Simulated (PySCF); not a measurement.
Structure from NMR data

Molecular formula: C5H11FO3Si. Simulated spectra:

$^{1}$H NMR (600 MHz, computed): δ 4.66 (m, 2H), 4.54 (m, 2H), 4.41 (m, 2H), 3.83 (s, 3H), 2.20 (m, 1H), 1.27 (m, 1H).

$^{13}$C{$^{1}$H} NMR (computed): δ 81.7 (CH2), 69.4 (CH2), 51.9 (CH3), 36.0 (CH2).

Equivalent nuclei averaged, a single conformation, no solvent, non-relativistic. Coordinates at the GFN2-xTB level; GIAO PBE0/pcSseg-1 shieldings; PySCF 2.14.

References, each an isolated molecule treated in the same way: $^{1}$H, $^{13}$C against TMS.

Q: Which candidate is it?
A. CO[C@@H](C(C)=O)[Si@H](F)OC
B. CO[Si]1(CF)OCCCO1
C. CCO[Si@H]1OC[C@H](F)CO1
D. CCO[Si@H]1OC[C@@H](F)CO1

A: B. 

- Rings plus π bonds: 1 (1 ring in the answer).
- 4 carbon signals for 5 carbons: some carbons are equivalent by symmetry or fast rotation.
- Carbon types of the structure: 4 × CH2, 1 × CH3, which accounts for all hydrogens.
- δC 81.7: sp3 CH2 bonded to F and Si; deshielded by the electronegative neighbour.
- δC 69.4: sp3 CH2 bonded to O; pulled downfield by the heteroatom.
- δC 36.0: sp3 CH2 in a ring; saturated and bonded to C and H only.
- δH 4.54, 4.41: hydrogen on an sp3 CH2 bonded to O; its carbon carries O, which withdraws density.
- δH 3.83: hydrogen on a methyl carbon bonded to O; its carbon carries O, hence the downfield position.

The others: CO[C@@H](C(C)=O)[Si@H](F)OC would give 5 carbon signals, not 4; CCO[Si@H]1OC[C@H](F)CO1 has carbons computed at 88.2, 68.7, 60.1, 20.0, with a different DEPT pattern; CCO[Si@H]1OC[C@@H](F)CO1 has carbons computed at 87.6, 70.5, 60.0, 19.8, with a different DEPT pattern.

Splittings by $^{19}$F in the carbon and heteronuclear signals aren't shown, as no couplings were computed. Shifts are as computed. Against solution values, carbons near 30 ppm lie about +3 ppm off and those near 130 ppm about +5 ppm. Of 1309 compounds with measured shifts, 239 miss one by over three times the rms of a fit or turn the order of signals round; such compounds aren't used in these exercises. No couplings were computed; multiplicities are counted from neighbouring protons, with m where these are inequivalent, close in shift, in a saturated or five-membered ring or joined by F or P, and br s for small geminal =CH2 splittings.

Cost: 4 timed runs behind this (PBE0/pcSseg-1 NMR shielding; inputs of 21 atoms) took 86 s to 1.9 min of wall time each, on one thread of Arm Neoverse N1 or Intel Xeon at 2.7 GHz. The hosts were shared with other jobs, which can slow a run.
